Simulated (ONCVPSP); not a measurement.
# Plane-wave convergence, ONCV potential for Hg

mercury (Hg), optimised norm-conserving Vanderbilt (ONCV), made with ONCVPSP 4.0.1 (Wu-Cohen, scalar-relativistic). Core [Kr] 4d10 4f14, reference 5s2 5p6 5d10 6s1.5 6p0.5. Waves: 5s+6s: rc 1.60 bohr, ncon 4, nbas 8, qcut 6.7 1/bohr, 2 projectors; 5p+6p: rc 1.70 bohr, ncon 5, nbas 9, qcut 8.2 1/bohr, 2 projectors; 5d: rc 1.95 bohr, ncon 4, nbas 8, qcut 8.6 1/bohr, 1 projector; f scattering state at 0.4 Ha: rc 1.55 bohr, ncon 5, nbas 8, qcut 6.3 1/bohr, 2 projectors, debl 3.4 Ha. Local part: polynomial inside 1.40 bohr (lpopt 3, dvloc0 0 Ha). Core correction: none.

**Question.** For each optimised wave give the share of its norm inside rc, the residual kinetic energy above qcut (Ha) and the cutoffs (Ha) for errors of 10, 1, 0.1 and 0.01 mHa per electron.

**Answer.**

| wave | norm inside rc | residual KE | 10 mHa | 1 mHa | 0.1 mHa | 0.01 mHa |
| --- | --- | --- | --- | --- | --- | --- |
| 5s | 0.979 | 6.8e-05 | 7.9 | 17.4 | 21.8 | 65.7 |
| 6s | 0.104 | 1.5e-04 | 7.2 | 18.1 | 24.3 | 81.6 |
| 5p | 0.952 | 1.1e-05 | 12.3 | 18.9 | 28.2 | 35.3 |
| 6p | 0.027 | 2.8e-06 | 8.6 | 12.2 | 23.3 | 30.4 |
| 5d | 0.805 | 2.7e-08 | 17.5 | 22.4 | 26.7 | 30.1 |
| f projector 1 | 0.005 | 1.7e-04 | 3.1 | 11.1 | 23.0 | 88.1 |
| f projector 2 | 0.144 | 9.3e-02 | 47.7 | 122.7 | 139.8 | 151.9 |

The occupied waves need 22 Ha and 28 Ha for 1 and 0.1 mHa. Rows with under 1 % of the norm inside rc give no meaningful cutoff. The cutoffs count occupied waves only; projector 2 of the f channel, the hardest unoccupied one, needs 123 Ha at the loose tolerance. Note: ghosts flagged at negative energy: s at -245.7 eV; GHOST(+) flagged for f at 180.2 eV. A true bound ghost makes a file unfit for plane-wave use. 2 of 4 tests not solved or not reliable.

Run time: the ONCVPSP run behind this took 6.8 s on one thread (processor not recorded).
